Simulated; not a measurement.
Relaxation of [ZnH2Cl]− (start shape: T-shaped, trans Cl/H). Method: PBE/def2-TZVPD, restricted.

Input:
```yaml
crystal:
  periodic: [false, false, false]
  atoms:
    - { symbol: Zn, position_ang: [-0.392, 0.0, -0.1819] }
    - { symbol: Cl, position_ang: [-0.392, 0.0, 2.1139] }
    - { symbol: H, position_ang: [-0.392, 0.0, -1.7501] }
    - { symbol: H, position_ang: [1.1761, 0.0, -0.1819] }
basis:
  gaussian: { orbitals: def2-TZVPD }
hamiltonian:
  xc: pbe
total_charge: -1
magnetization:
  spin_polarized: false
relax:
  f_tol: 0.004
  max_steps: 150
  escape_saddle: false
```

Output:

```
[...]
integrals: 0.04 GiB planned
846 factors; their error is unknown
mean field: 0.30 GiB planned
mean field evaluation 1: about -60955.7103 eV, gradient 8.1e1 eV
mean field evaluation 2: about -60932.4748 eV, gradient 1.8e2 eV
mean field evaluation 4: about -60963.6370 eV, gradient 1.0e1 eV
mean field evaluation 8: about -60963.8892 eV, gradient 1.4e-1 eV
mean field evaluation 16: about -60963.8518 eV, gradient 9.2e-5 eV
mean field -60963.85181665 eV, -2240.3802314788 hartree, gradient 2.7e-5 eV, S^2 0.000000; 0 other end points of the search recorded, 0 dependent functions left out
the calculation of the forces begins
reference -60963.85186747 eV, -2240.3802333464 hartree; 25, 25 occupied and 90, 90 virtual orbitals, 846 factors
relax step   1: F+E_penalty+E_count = -60963.85181665 eV  Δ(F+E_penalty+E_count) = +0.000e0 eV  max|allowed force component| = 1.468e0 eV/Å  Δτ_max = 0.0000 Å  (30 SCF iters, accepted)
these checks for a lower state are left out or cut short: starts, cluster_reference, orbital_swaps, neighbouring_geometries, increment
integrals: 0.04 GiB planned
846 factors; their error is unknown
mean field: 0.30 GiB planned
mean field -60964.51566390 eV, -2240.4046274156 hartree, gradient 1.8e-5 eV, S^2 0.000000; 0 other end points of the search recorded, 0 dependent functions left out
the calculation of the forces begins
reference -60964.51571737 eV, -2240.4046293804 hartree; 25, 25 occupied and 90, 90 virtual orbitals, 846 factors
relax step   2: F+E_penalty+E_count = -60964.51566390 eV  Δ(F+E_penalty+E_count) = -6.638e-1 eV  max|allowed force component| = 9.795e-1 eV/Å  Δτ_max = 0.1950 Å  (33 SCF iters, accepted)
these checks for a lower state are left out or cut short: starts, cluster_reference, orbital_swaps, neighbouring_geometries, increment
integrals: 0.04 GiB planned
846 factors; their error is unknown
mean field: 0.30 GiB planned
mean field evaluation 32: about -60964.9368 eV, gradient 5.6e-2 eV
mean field -60964.93682632 eV, -2240.4201048489 hartree, gradient 1.3e-5 eV, S^2 0.000000; 0 other end points of the search recorded, 0 dependent functions left out
the calculation of the forces begins
reference -60964.93688117 eV, -2240.4201068645 hartree; 25, 25 occupied and 90, 90 virtual orbitals, 846 factors
relax step   3: F+E_penalty+E_count = -60964.93682632 eV  Δ(F+E_penalty+E_count) = -4.212e-1 eV  max|allowed force component| = 6.032e-1 eV/Å  Δτ_max = 0.1947 Å  (36 SCF iters, accepted)
these checks for a lower state are left out or cut short: starts, cluster_reference, orbital_swaps, neighbouring_geometries, increment
integrals: 0.04 GiB planned
846 factors; their error is unknown
mean field: 0.30 GiB planned
mean field -60965.15463743 eV, -2240.4281092594 hartree, gradient 7.5e-6 eV, S^2 0.000000; 0 other end points of the search recorded, 0 dependent functions left out
the calculation of the forces begins
reference -60965.15469254 eV, -2240.4281112849 hartree; 25, 25 occupied and 90, 90 virtual orbitals, 846 factors
relax step   4: F+E_penalty+E_count = -60965.15463743 eV  Δ(F+E_penalty+E_count) = -2.178e-1 eV  max|allowed force component| = 5.269e-1 eV/Å  Δτ_max = 0.1955 Å  (32 SCF iters, accepted)
these checks for a lower state are left out or cut short: starts, cluster_reference, orbital_swaps, neighbouring_geometries, increment
integrals: 0.04 GiB planned
846 factors; their error is unknown
mean field: 0.30 GiB planned
mean field -60965.21507983 eV, -2240.4303304769 hartree, gradient 1.2e-5 eV, S^2 0.000000; 0 other end points of the search recorded, 0 dependent functions left out
the calculation of the forces begins
reference -60965.21513416 eV, -2240.4303324733 hartree; 25, 25 occupied and 90, 90 virtual orbitals, 846 factors
relax step   5: F+E_penalty+E_count = -60965.21507983 eV  Δ(F+E_penalty+E_count) = -6.044e-2 eV  max|allowed force component| = 2.128e-1 eV/Å  Δτ_max = 0.1730 Å  (33 SCF iters, accepted)
these checks for a lower state are left out or cut short: starts, cluster_reference, orbital_swaps, neighbouring_geometries, increment
integrals: 0.04 GiB planned
846 factors; their error is unknown
mean field: 0.30 GiB planned
mean field -60965.21954048 eV, -2240.4304944025 hartree, gradient 1.3e-5 eV, S^2 0.000000; 0 other end points of the search recorded, 0 dependent functions left out
the calculation of the forces begins
reference -60965.21959461 eV, -2240.4304963920 hartree; 25, 25 occupied and 90, 90 virtual orbitals, 846 factors
relax step   6: F+E_penalty+E_count = -60965.21954048 eV  Δ(F+E_penalty+E_count) = -4.461e-3 eV  max|allowed force component| = 9.972e-2 eV/Å  Δτ_max = 0.0136 Å  (30 SCF iters, accepted)
these checks for a lower state are left out or cut short: starts, cluster_reference, orbital_swaps, neighbouring_geometries, increment
integrals: 0.04 GiB planned
846 factors; their error is unknown
mean field: 0.30 GiB planned
mean field evaluation 64: about -60965.2205 eV, gradient 5.6e-2 eV
mean field -60965.22053570 eV, -2240.4305309762 hartree, gradient 1.3e-5 eV, S^2 0.000000; 0 other end points of the search recorded, 0 dependent functions left out
the calculation of the forces begins
reference -60965.22058953 eV, -2240.4305329545 hartree; 25, 25 occupied and 90, 90 virtual orbitals, 846 factors
relax step   7: F+E_penalty+E_count = -60965.22053570 eV  Δ(F+E_penalty+E_count) = -9.952e-4 eV  max|allowed force component| = 2.288e-2 eV/Å  Δτ_max = 0.0099 Å  (30 SCF iters, accepted)
these checks for a lower state are left out or cut short: starts, cluster_reference, orbital_swaps, neighbouring_geometries, increment
integrals: 0.04 GiB planned
846 factors; their error is unknown
mean field: 0.30 GiB planned
mean field -60965.22059007 eV, -2240.4305329744 hartree, gradient 8.5e-5 eV, S^2 0.000000; 0 other end points of the search recorded, 0 dependent functions left out
the calculation of the forces begins
reference -60965.22064397 eV, -2240.4305349553 hartree; 25, 25 occupied and 90, 90 virtual orbitals, 846 factors
relax step   8: F+E_penalty+E_count = -60965.22059007 eV  Δ(F+E_penalty+E_count) = -5.437e-5 eV  max|allowed force component| = 3.455e-4 eV/Å  Δτ_max = 0.0026 Å  (24 SCF iters, accepted)
integrals: 0.04 GiB planned
846 factors; their error is unknown
mean field: 0.30 GiB planned
mean field -60965.22059007 eV, -2240.4305329744 hartree, gradient 8.5e-5 eV, S^2 0.000000; 1 other end points of the search recorded, 0 dependent functions left out
the calculation of the forces begins
reference -60965.22064397 eV, -2240.4305349553 hartree; 25, 25 occupied and 90, 90 virtual orbitals, 846 factors
Total energy: -60965.22064397 eV, -2240.4305349553 hartree
Atom 0 at     0.119492    -0.000000    -0.262805 Å, force    -0.000132    -0.000000     0.000215 eV/Å
Atom 1 at    -0.851833     0.000000     1.873977 Å, force     0.000171     0.000000    -0.000346 eV/Å
Atom 2 at    -0.994484     0.000000    -1.424117 Å, force     0.000123     0.000000     0.000123 eV/Å
Atom 3 at     1.726925     0.000000    -0.187054 Å, force    -0.000163     0.000000     0.000008 eV/Å
Dipole moment:     0.068692    -0.000000    -0.151104 e Å
```

Vibrations at the relaxed geometry, end of the output:

```
these checks for a lower state are left out or cut short: stability, starts, cluster_reference, orbital_swaps, neighbouring_geometries, increment
integrals: 0.04 GiB planned
846 factors; their error is unknown
mean field: 0.30 GiB planned
mean field -60965.22058238 eV, -2240.4305326917 hartree, gradient 2.8e-6 eV, S^2 0.000000; 0 other end points of the search recorded, 0 dependent functions left out
the calculation of the forces begins
reference -60965.22063628 eV, -2240.4305346724 hartree; 25, 25 occupied and 90, 90 virtual orbitals, 846 factors
Total energy: -60965.22063859 eV, -2240.4305347575 hartree
Atom 0 at     0.119492     0.000000    -0.262805 Å, force    -0.000103    -0.000000     0.000168 eV/Å
Atom 1 at    -0.851833     0.000000     1.873977 Å, force     0.000143     0.000000    -0.000297 eV/Å
Atom 2 at    -0.994484     0.000000    -1.424117 Å, force     0.000123     0.000000     0.000127 eV/Å
Atom 3 at     1.726925     0.000000    -0.187054 Å, force    -0.000162     0.000000     0.000002 eV/Å
Dipole moment:     0.068690    -0.000000    -0.151100 e Å
Vibrations: 243.46 406.86 549.13 577.29 1596.08 1642.05 cm⁻¹, zero-point energy 0.310883 eV
```

Outcome: the intended bonds are there, in a shape that is planar with angles of 112°, 112° and 137°; minimum. Bonds are judged by distance (1.2 times the sum of covalent radii, 1.32 for bridging hydrogen, 1.5 where pieces are held stiffly; atoms across a flat four-ring of two O, N, S or halogen bridges, and doubly bridged s-block atoms, are not joined).
